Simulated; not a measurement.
Computed with an electronic-structure code on PBE0-D4/def2-TZVP structures; ΔE is electronic, products minus reactants. CCSD(T)/CBS adds triple-zeta CCSD(T) − MP2 to the extrapolated MP2 energy (def2 sets, frozen cores). Functionals use def2-TZVPP. HSE06 is defined as in plane-wave codes. def2 core potentials past Kr. For W outer-core shells are correlated without core-valence functions, which leaves a few kJ/mol of doubt a bond. Each species was taken in one conformer, which may not be the lowest.

Reaction (substitution at a C–O bond): `C[O][W]([NH2])(=[O])=[O]` + `C1=CN1` → `CN1C=C1` + `[NH2][W](=[O])(=[O])[OH]`

```
         level  ΔE (kJ/mol)  difference from CCSD(T)/CBS
        B97M-V        -27.9                          1.7
      HSE06-D4        -28.6                          1.0
  CAM-B3LYP-D4        -24.8                          4.8
       ωB97X-V        -26.9                          2.7
       ωB97M-V        -28.4                          1.2
       r2SCAN0        -29.4                          0.2
         HSE06        -28.9                          0.7
     CAM-B3LYP        -25.2                          4.4
MP2/def2-TZVPP        -31.7                         -2.1
CCSD/CBS(def2)        -29.0                          0.6
   CCSD(T)/CBS        -29.6                            0
```

Largest T1 diagnostic among the species: 0.022, so the coupled-cluster value is less sure than usual.

Leaving LDA and LC-ωPBE aside and taking each functional with its dispersion term where it has one, the values, not all of them listed here, spread over 7.5 kJ/mol, from PBE-QIDH to BHLYP-D4. LDA lies −6.7 kJ/mol from PBE without D4. At CCSD(T), def2-SVP lies +10.2 kJ/mol from the extrapolated value and def2-TZVPP +3.2 kJ/mol.

CCSD(T)/CBS has its own doubt, a few kJ/mol and more with outer-core shells, so smaller differences from it don't rank the levels.

Wall times of runs on species here (6 to 11 atoms): PBE0-D4/def2-TZVPP single point (4 runs), 0.85 to 2.4 s each; BHLYP-D4/def2-TZVPP single point (4 runs), 0.95 to 2.6 s each; B3LYP-D4/def2-TZVPP single point (4 runs), 1.1 to 4 s each; wB97X-V/def2-TZVPP single point (4 runs), 2.7 to 7 s each; PBE0-D4/def2-TZVP relaxation (4 runs), 6 to 72 s each; CCSD(T)/def2-TZVPP single point (4 runs), 6.5 s to 4.2 min each. They ran on 2 to 4 threads of Arm Neoverse V2 or Intel Xeon 6975P-C. The hosts were shared, so the times are rough. The program was a development build.
